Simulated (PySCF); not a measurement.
Two-component Hartree-Fock for Bk⁶⁹⁺ (berkelium, charge +69)

Start: [Ar] 3d10. Calculated with PySCF 2.14 in an uncontracted even-tempered set (17 s from 8.6 bohr⁻², ratio 2.6; 15 p from 11 bohr⁻², ratio 2.6; 10 d from 11 bohr⁻², ratio 2.6; 5 f from 12 bohr⁻², ratio 2.8): generalised Hartree-Fock with the X2C-1e Hamiltonian and a Gaussian nucleus; spin-orbit coupling (SO) screened by Boettger's factors.

```json
{"spinor shell": "1s1/2", "electrons": "2", "ε, screened SO (eV)": "-137035.9", "weight of nominal j (screened SO)": "1.000", "rms radius, screened SO (bohr)": "0.0140"}
{"spinor shell": "2s1/2", "electrons": "2", "ε, screened SO (eV)": "-30013.1", "weight of nominal j (screened SO)": "1.000", "rms radius, screened SO (bohr)": "0.0569"}
{"spinor shell": "2p1/2", "electrons": "2", "ε, screened SO (eV)": "-29156.4", "weight of nominal j (screened SO)": "1.000", "rms radius, screened SO (bohr)": "0.0474"}
{"spinor shell": "2p3/2", "electrons": "4", "ε, screened SO (eV)": "-24133.7", "weight of nominal j (screened SO)": "1.000", "rms radius, screened SO (bohr)": "0.0575"}
{"spinor shell": "3s1/2", "electrons": "2", "ε, screened SO (eV)": "-10928.2", "weight of nominal j (screened SO)": "1.000", "rms radius, screened SO (bohr)": "0.143"}
{"spinor shell": "3p1/2", "electrons": "2", "ε, screened SO (eV)": "-10552.0", "weight of nominal j (screened SO)": "1.000", "rms radius, screened SO (bohr)": "0.135"}
{"spinor shell": "3d3/2", "electrons": "4", "ε, screened SO (eV)": "-8754.3", "weight of nominal j (screened SO)": "1.000", "rms radius, screened SO (bohr)": "0.132"}
{"spinor shell": "3d5/2", "electrons": "6", "ε, screened SO (eV)": "-8505.9", "weight of nominal j (screened SO)": "1.000", "rms radius, screened SO (bohr)": "0.136"}
```

Question: Where does 3p3/2 lie, and what is the 3p spin-orbit splitting (screened SO)?

Answer: At -9308.0 eV, 1244.0 eV above 3p1/2.

```tsv
quantity	screened SO
E (hartree)	-27698.06710
M_J	0
⟨J²⟩	0.000
⟨L²⟩	0.219
⟨S²⟩	0.219
```

Breit and QED terms are absent; they matter most for the inner s and p1/2 levels.

Densities and radii are taken from the X2C orbitals without a picture-change correction, which distorts them close to the nucleus.

The PySCF run behind this took 10 s of wall time on one thread of AMD EPYC 9R45. The host was shared, so the time is rough. Work shared with other runs, such as the integrals, isn't counted.
